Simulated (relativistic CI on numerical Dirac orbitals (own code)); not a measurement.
Bh XCVI: sensitivity of the levels to the model

Base calculation: Dirac-Coulomb-Breit CI, orbitals from a KLI potential per configuration, QED by a radiative potential, unscaled Slater integrals.

CI space (outside the closed core [Ne]): 3s2, 3s 3p, 3p2, 3s 3d, 3d2, 3p 3d, 3p 4s, 3s 4s, 3d 4s, 3s 4p, 3s 4d, 3s 4f, 3s 5s, 3s 5p, 4s2, 3s 5d. Levels of other configurations are missing.

Variants: (1) Breit term removed. Shifts of the energy above 3s2 1S_0, in eV, for the lowest level and the first level of each name with at least 55 % of one term (blank where a level changes its place among those of its configuration and J or its character, or is not in the variant):

| Level | Base | Δ(1) |
| --- | --- | --- |
| 3s2 1S_0 | 0.00 | 0.00 |
| 3s 3p 3P°_0 | 259.14 | -17.77 |
| 3s 3p 3P°_1 | 286.60 | -15.96 |
| 3p2 3P_0 | 612.29 | -36.20 |
| 3s 3p 3P°_2 | 2621.63 | +6.46 |
| 3s 3p 1P°_1 | 2681.29 | +5.33 |
| 3p2 3P_1 | 2948.01 | -12.11 |
| 3s 3d 3D_1 | 2961.88 | +8.74 |
| 3p 3d 3F°_2 | 3236.04 | -7.24 |
| 3s 3d 3D_3 | 3411.03 | +18.98 |
| 3s 3d 1D_2 | 3438.34 | +17.38 |
| 3p2 3P_2 | 5320.97 | +11.18 |
| 3p2 1S_0 | 5353.49 | +8.96 |
| 3p 3d 3P°_1 | 5641.36 | +14.16 |

At this charge energies of transitions that change n are usually good to better than 1 %, and those within a shell (Δn = 0) to a few per cent.

Ionisation energy from the two ground configurations alone: base 17751.4 eV; Breit term removed 17778.2 eV. The NIST ASD value (theoretical) is 17700 eV.

LS names give the leading component of a level, which can be under half, so a name can repeat, a term be missing and a line seem to break the LS rules.

Cost: of two timed runs behind this, the shorter took 0.3 s of wall time and the longer 0.74 s, on one thread (processor not recorded).
